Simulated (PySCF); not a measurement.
Job file and geometry (Å, from GFN2-xTB) of an NMR shielding run on SMILES CN1[SiH2]C(=O)[SiH2][C@H]1[SiH3], C3H11NOSi3, PySCF 2.14.0, density-fitted response routines, GIAO PBE0/pcSseg-1 NMR shielding, non-relativistic, gas phase; density fitting, a coarse starting grid and PySCF grid level 2 are the driver's defaults:

```
$ OMP_NUM_THREADS=1 python probes_run.py task.json out

{"job": {"kind": "nmr", "xc": "PBE0", "basis": "pcSseg-1"}, "charge": 0, "multiplicity": 1}
C     -1.676450    -0.548380     1.249076
N     -0.416571    -0.559399     0.556512
Si     0.021256    -1.878781    -0.445663
C      1.786567    -1.250015    -0.874157
O      2.583846    -1.834787    -1.574883
Si     2.058907     0.467090    -0.039772
C      0.222145     0.750323     0.427618
Si    -0.702472     1.936559    -0.763381
H     -2.469070    -0.076953     0.657232
H     -1.585291    -0.002610     2.192398
H     -1.974200    -1.572296     1.464926
H     -0.755004    -2.076103    -1.681034
H     -0.000043    -3.100301     0.360499
H      2.593356     1.489578    -0.935977
H      2.901879     0.316388     1.149425
H      0.194256     1.215010     1.423579
H     -0.814426     1.300609    -2.076523
H     -2.043437     2.253112    -0.261666
H      0.064949     3.180208    -0.835669
```

Question: What does the program print?

Answer: 
```
coarse grid: 17104 points
cycle   1  E = -1118.4708905847  dE =  8.298e-01  |g| = 7.493e-01  |ddm| = 4.053e+00
cycle   2  E = -1118.0686421083  dE =  4.022e-01  |g| = 1.595e+00  |ddm| = 1.767e+00
cycle   3  E = -1118.5827011322  dE = -5.141e-01  |g| = 1.498e-01  |ddm| = 1.333e+00
cycle   4  E = -1118.5857318056  dE = -3.031e-03  |g| = 1.029e-01  |ddm| = 2.529e-01
cycle   5  E = -1118.5881355000  dE = -2.404e-03  |g| = 1.990e-02  |ddm| = 1.177e-01
cycle   6  E = -1118.5882117621  dE = -7.626e-05  |g| = 6.445e-03  |ddm| = 1.992e-02
cycle   7  E = -1118.5882203332  dE = -8.571e-06  |g| = 1.681e-03  |ddm| = 6.684e-03
final grid: 150696 points
cycle   8  E = -1118.6423557480  dE = -3.390e-06  |g| = 1.374e-02  |ddm| = 2.685e-02
cycle   9  E = -1118.6422323965  dE =  1.234e-04  |g| = 2.849e-02  |ddm| = 2.866e-02
cycle  10  E = -1118.6423928363  dE = -1.604e-04  |g| = 2.245e-03  |ddm| = 1.966e-02
cycle  11  E = -1118.6423939327  dE = -1.096e-06  |g| = 3.488e-04  |ddm| = 1.882e-03
cycle  12  E = -1118.6423939588  dE = -2.611e-08  |g| = 1.662e-04  |ddm| = 5.966e-04
cycle  13  E = -1118.6423939648  dE = -5.945e-09  |g| = 2.915e-05  |ddm| = 1.570e-04
cycle  14  E = -1118.6423939649  dE = -1.564e-10  |g| = 1.419e-05  |ddm| = 4.386e-05
converged SCF energy = -1118.6423939649

GIAO shielding tensors (ppm)
atom      isotropic    diamagn.    paramagn.     s11        s22        s33       span
  0 C      144.795     244.470     -99.676    119.280    133.506    181.598     62.318
  1 N      240.877     329.138     -88.261    211.906    250.631    260.093     48.188
  2 Si     421.902     882.654    -460.752    330.520    418.363    516.824    186.304
  3 C     -141.088     258.505    -399.592   -366.026   -117.878     60.641    426.667
  4 O     -949.265     395.365   -1344.630  -2664.340   -596.589    413.134   3077.473
  5 Si     425.658     881.218    -455.559    359.067    404.314    513.594    154.527
  6 C      154.295     252.720     -98.425    125.591    129.488    207.806     82.214
  7 Si     430.450     880.666    -450.215    402.582    420.377    468.391     65.808
  8 H       28.337      30.063      -1.726     23.757     27.003     34.251     10.494
  9 H       28.999      29.916      -0.917     25.027     26.583     35.387     10.360
 10 H       28.437      29.551      -1.114     23.851     26.430     35.029     11.177
 11 H       27.388      30.297      -2.909     23.109     25.513     33.541     10.432
 12 H       27.347      30.180      -2.833     22.985     25.695     33.361     10.377
 13 H       27.902      29.351      -1.450     23.845     26.613     33.247      9.403
 14 H       27.440      29.105      -1.665     23.608     25.311     33.401      9.793
 15 H       28.683      32.600      -3.917     24.972     27.359     33.719      8.747
 16 H       27.878      30.044      -2.166     24.502     26.228     32.905      8.403
 17 H       27.055      29.598      -2.543     22.955     26.412     31.797      8.842
 18 H       28.044      29.570      -1.526     24.652     25.822     33.659      9.007
```

Question: Turn these shieldings into chemical shifts. Referencing at the same level of theory: ¹³C (σ = 186.93 ppm), ²⁹Si (σ = 349.16 ppm), ¹H (σ = 31.72 ppm) vs TMS; ¹⁵N (σ = 267.73 ppm) against NH3; ¹⁷O (σ = 336.08 ppm) against H2O.

Answer: Averaging equivalent atoms: C 3: 328.0; C 0: 42.1; C 6: 32.6; N 1: 26.9; Si 2: -72.7; Si 5: -76.5; Si 7: -81.3; O 4: 1285.3; H 12: 4.37; H 11: 4.33; H 14: 4.28; H 16/17/18: 4.06; H 13: 3.82; H 8/9/10: 3.13; H 15: 3.03 ppm. Unscaled 17O shifts of doubly bonded oxygen tend to come out too high, by tens of ppm or more. Experimental scales use liquid or dissolved standards, which lie at an offset from isolated NH3 (liquid NH3: subtract about 20 ppm) and H2O (liquid H2O: subtract about 36 ppm).

Size and cost of the density-fitted run: 212 basis functions, 100 s wall time on 1 thread of an AMD EPYC, shared host; peak memory 0.97 GiB.
